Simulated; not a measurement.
Reactions of `[GeH3][SiH2][SiH2][SiH2][GeH3]`.

Computed with an electronic-structure code on PBE0-D4/def2-TZVP structures; ΔE is electronic, products minus reactants. CCSD(T)/CBS adds triple-zeta CCSD(T) − MP2 to the extrapolated MP2 energy (def2 sets, frozen cores). This one scheme is used for every species. DFT in def2-TZVPP. def2 core potentials past Kr. For Ga, Ge, Sn outer-core shells are correlated without core-valence functions, which leaves a few kJ/mol of doubt a bond. Scalar relativity is left out up to krypton. One conformer a species, not always the lowest.

| reaction | ωB97X-V (kcal/mol) | MP2/CBS(def2) (kcal/mol) | CCSD(T)/CBS(def2) (kcal/mol) |
| --- | --- | --- | --- |
| `[GeH3][SiH2][SiH2][SiH2][GeH3]` + `[NH2][AlH2]` → `[AlH2][NH][SiH2][GeH3]` + `[SiH3][SiH2][GeH3]` | -7.2 | -7.9 | -7.1 |
| `[GeH3][SiH2][SiH2][SiH2][GeH3]` + `[SiH3][SnH2][Cl]` → `[Cl][SnH2][GeH3]` + `[SiH3][SiH2][SiH2][SiH2][GeH3]` | -0.9 | -0.6 | -0.7 |
| `[GeH3][SiH2][SiH2][SiH2][GeH3]` + `[SiH3][SiH2][SiH2][SiH3]` → `[SiH3][SiH2][SiH2][SiH2][GeH3]` + `[SiH3][SiH2][SiH2][GeH3]` | 0.0 | 0.1 | 0.1 |
| `[GeH3][SiH2][SiH2][SiH2][GeH3]` + `O[SiH2][SiH3]` → `O[SiH2][SiH2][GeH3]` + `[SiH3][SiH2][SiH2][GeH3]` | 0.1 | 0.4 | 0.3 |
| `[GeH3][SiH2][SiH2][SiH2][GeH3]` + H–F → `[SiH3][SiH2][GeH3]` + `F[SiH2][GeH3]` | -25.2 | -23.3 | -23.3 |
| `[GeH3][SiH2][SiH2][SiH2][GeH3]` + `C[NH][GaH2]` → `[GaH2][NH][SiH2][SiH2][GeH3]` + `C[SiH2][GeH3]` | -26.3 | -29.9 | -27.8 |
| `[GeH3][SiH2][SiH2][SiH2][GeH3]` + `O=C=N[SiH3]` → `[SiH3][SiH2][SiH2][SiH2][GeH3]` + `O=C=[N][GeH3]` | 13.6 | 15.8 | 14.7 |
| `[GeH3][SiH2][SiH2][SiH2][GeH3]` + `C[SiH3]` → `C[SiH2][GeH3]` + `[SiH3][SiH2][SiH2][GeH3]` | 2.2 | 3.0 | 2.5 |
| `[GeH3][SiH2][SiH2][SiH2][GeH3]` + `CSS[SiH3]` → `CS[S][GeH3]` + `[SiH3][SiH2][SiH2][SiH2][GeH3]` | 5.7 | 7.4 | 6.6 |
| `[GeH3][SiH2][SiH2][SiH2][GeH3]` + `OB(O)O[SiH3]` → `OB(O)[O][GeH3]` + `[SiH3][SiH2][SiH2][SiH2][GeH3]` | 16.9 | 19.6 | 18.6 |

Largest T1 diagnostic: 0.016, for `O=C=N[SiH3]`.

Wall-clock times of runs on species here (2 to 17 atoms): PBE0-D4/def2-TZVPP single point (23 runs), 0.15 to 5.5 s each on 2 to 8 threads, plus one NVIDIA H100 GPU for 3 of the runs; PBE0-D4/def2-TZVP vibrational analysis (20 runs), 1.2 s to 3.4 min each on 2 to 8 threads, plus one NVIDIA H100 GPU for one of the runs. They ran on various AMD EPYC, Arm Neoverse and Intel Xeon processors (where recorded). Some hosts and some GPUs were shared with other jobs. The program was a development build.
